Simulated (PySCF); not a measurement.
**C6H8NOSi: g tensor and hyperfine couplings**

Compound: C6H8NOSi (doublet state).
Z-matrix (Å and degrees, GFN2-xTB geometry), rows numbered from 1:
```
C 
Si  1  1.8914
C   2  1.8270  1  117.23
C   3  1.3912  2  132.79  1   -21.40
C   4  1.3917  3  106.93  2  -173.39
C   5  1.3870  4  106.89  3     0.76
C   6  1.4338  5  131.70  4   179.89
N   7  1.2709  6  128.20  5     0.39
O   3  1.3596  2  117.77  1   166.66
H   1  1.0863  2  111.31  3    38.58
H   1  1.0862  2  111.06  3   158.74
H   1  1.0879  2  111.19  3   -81.56
H   2  1.4526  1  118.41  3   148.42
H   4  1.0714  3  125.75  2     7.77
H   5  1.0721  4  126.87  3  -179.41
H   7  1.0865  6  115.17  5  -179.64
H   8  1.0194  7  113.93  6     0.00
```

The hyperfine couplings belong to this conformer and change with its torsions.

The species is `[H]/N=C\c1ccc([SiH]C)o1` [radical].

Computed with UKS B3LYP, pcH-1 on C H N O Si, non-relativistic, mean-field spin-orbit, GIAO (PySCF 2.14.0). Isolated species at its GFN2-xTB geometry (one conformer only). A GFN2-xTB geometry isn't a minimum of the functional, and hyperfine couplings can be far from their values at a DFT geometry, by a factor of two or more for some ions and for spin on atoms past the first row. The SCF solution wasn't tested for stability.

| Quantity | Value |
| --- | --- |
| g1, g2, g3 | 2.00213, 2.00355, 2.00470 |
| g_iso | 2.00346 |
| Form of g | rhombic: the two nearest values differ by 45 % of g3 − g1 |
| ⟨S²⟩ | 0.7667 (exact 0.7500) |
| α and β electrons | 37, 36 |
| HOMO–LUMO gap, α and β orbitals | 3.32, 4.12 eV |

Hyperfine couplings atom by atom, in MHz; T1 to T3 are the principal values of the dipolar part; ρ(0) is the spin density at the nucleus:

| atom | isotope | a_iso | of which spin–orbit | T1 | T2 | T3 | Mulliken spin population | ρ(0) (bohr⁻³) |
| --- | --- | --- | --- | --- | --- | --- | --- | --- |
| C1 | 13C | 4.1 | 0.0 | -2.2 | -1.7 | 3.8 | -0.03 | 0.0036 |
| Si2 | 29Si | -271.3 | 1.1 | -159.6 | 79.7 | 79.9 | 0.87 | 0.3065 |
| C3 | 13C | -10.6 | 0.0 | -16.2 | 6.8 | 9.4 | -0.13 | -0.0094 |
| C4 | 13C | 14.4 | 0.0 | -11.9 | -11.7 | 23.6 | 0.15 | 0.0128 |
| C5 | 13C | -12.8 | 0.0 | -10.8 | 5.2 | 5.6 | -0.08 | -0.0114 |
| C6 | 13C | 14.3 | 0.0 | -13.1 | -12.3 | 25.3 | 0.15 | 0.0127 |
| C7 | 13C | -9.9 | 0.0 | -5.9 | 2.0 | 3.9 | -0.05 | -0.0088 |
| N8 | 14N | 3.5 | 0.0 | -4.6 | -4.6 | 9.2 | 0.10 | 0.0110 |
| O9 | 17O | -4.1 | 0.0 | -11.1 | 5.1 | 6.1 | 0.02 | 0.0068 |
| H10 | 1H | 5.1 | 0.0 | -2.8 | -2.1 | 4.9 | 0.00 | 0.0011 |
| H11 | 1H | 11.5 | 0.0 | -3.2 | -2.3 | 5.5 | 0.00 | 0.0026 |
| H12 | 1H | 60.5 | 0.0 | -3.1 | -0.1 | 3.2 | 0.02 | 0.0135 |
| H13 | 1H | -6.0 | 0.0 | -10.0 | 1.9 | 8.1 | -0.02 | -0.0013 |
| H14 | 1H | -9.6 | 0.0 | -4.2 | -0.9 | 5.1 | -0.01 | -0.0021 |
| H15 | 1H | 4.1 | 0.0 | -1.5 | -0.8 | 2.3 | 0.00 | 0.0009 |
| H16 | 1H | 1.6 | 0.0 | -1.5 | -0.7 | 2.2 | 0.00 | 0.0004 |
| H17 | 1H | -6.5 | 0.0 | -4.4 | -1.4 | 5.8 | 0.00 | -0.0015 |

The largest Mulliken spin populations are on Si2 (+0.87), C4 (+0.15), C6 (+0.15) and C3 (-0.13). The positive populations add up to 1.32 and the negative ones to -0.32, together 2S = 1. The angles at Si2 add up to 352.3°, so it is slightly pyramidal.

Axes: g2 points within 8° of the C4–H14 bond and g3 points within 6° of the C6–O9 bond.

Under fast tumbling the dipolar parts average out, and these isotropic splittings remain (the largest six): 3 × 1H (H10/H11/H12, I = 1/2, 4 lines) with 0.92 mT, 1 × 1H (H14, I = 1/2, 2 lines) with 0.34 mT, 1 × 1H (H17, I = 1/2, 2 lines) with 0.23 mT, 1 × 1H (H13, I = 1/2, 2 lines) with 0.21 mT, 1 × 1H (H15, I = 1/2, 2 lines) with 0.15 mT and 1 × 14N (N8, I = 1, 3 lines) with 0.13 mT.

Means are taken over nuclei equivalent by connectivity, which assumes that they swap fast. The three 1H nuclei of mean +25.7 MHz run from 5.1 to 60.5 MHz in the frozen geometry.

The 13C coupling of C4 (14.4 MHz) shows only in satellite lines or after enrichment, since that isotope makes up about 1.07 % of natural carbon.

The 29Si coupling of Si2 (-271.3 MHz) shows only in satellite lines or after enrichment, since that isotope makes up about 4.7 % of natural silicon.

Timing: the PySCF run behind this (17 atoms in its input) needed 2.3 min of wall time on one thread of Arm Neoverse V2, with a peak memory of 1.1 GiB. The host was shared with other jobs.
